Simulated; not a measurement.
Reactions of `N#[C][SnH2][C]#N`.

Gas-phase electronic energies from the program, PBE0-D4/def2-TZVP geometries. CCSD(T)/CBS is the MP2 limit (def2-TZVPP, def2-QZVPP) plus CCSD(T) − MP2 in def2-TZVPP, frozen cores. This one scheme is used for every species, atoms too. DFT in def2-TZVPP. B3LYP here is the variant with VWN-RPA as its local correlation; programs differ in this. No spin–orbit coupling; open shells (•) take unrestricted orbitals. Spin–orbit coupling would lower the free atoms: a little for C; strongly for Sn. Elements past krypton have def2 core potentials. For Ga, Sn outer-core shells are correlated without core-valence functions, so the limit isn't a true one: a few kJ/mol of doubt a bond, and 10 to 20 or more in all where bonds break to atoms. Scalar relativity is left out up to krypton. Each species was taken in one conformer, which may not be the lowest.

| reaction | PBE-D4 (kJ/mol) | B3LYP-D4 (kJ/mol) | CCSD(T)/CBS(def2) (kJ/mol) |
| --- | --- | --- | --- |
| `N#[C][SnH2][C]#N` + `O=CO` → `N#COC=O` + `N#[C][SnH3]` | 116 | 125 | 145 |
| `N#[C][SnH2][C]#N` + CH₃SH → `CSC#N` + `N#[C][SnH3]` | 16 | 26 | 42 |
| `N#[C][SnH2][C]#N` + CH₄ → `[CH3][SnH2][C]#N` + `C#N` | 27 | 30 | 27 |
| `N#[C][SnH2][C]#N` + `C[SiH](N)N` → `C[SiH](N)NC#N` + `N#[C][SnH3]` | 18 | 25 | 49 |
| `N#[C][SnH2][C]#N` + `[CH3][GaH][CH3]` → `[CH3][Ga]([CH3])[C]#N` + `N#[C][SnH3]` | -55 | -57 | -53 |
| `N#[C][SnH2][C]#N` + H₂ → `N#[C][SnH3]` + `C#N` | -9 | -10 | -3 |
| `N#[C][SnH2][C]#N` → 2 C• + 2 H• + 2 N• + Sn• | 2909 | 2789 | 2800 |
| `N#[C][SnH2][C]#N` + HCl → `N#[C][SnH2][Cl]` + `C#N` | -70 | -73 | -68 |
| `N#[C][SnH2][C]#N` + H–F → `N#[C][SnH2][F]` + `C#N` | -36 | -40 | -28 |

Largest T1 diagnostic: 0.017, for `N#COC=O`.

Wall times of runs on species here (2 to 13 atoms): PBE-D4/def2-TZVPP single point (18 runs), 0.1 to 4.4 s each on 2 to 4 threads; PBE0-D4/def2-TZVP vibrational analysis (17 runs), 0.15 s to 2.3 min each on 2 to 4 threads, plus one NVIDIA H100 GPU for 2 of the runs. They ran on various AMD EPYC, Arm Neoverse and Intel Xeon processors (where recorded). Some hosts and some GPUs were shared with other jobs. The program was a development build.
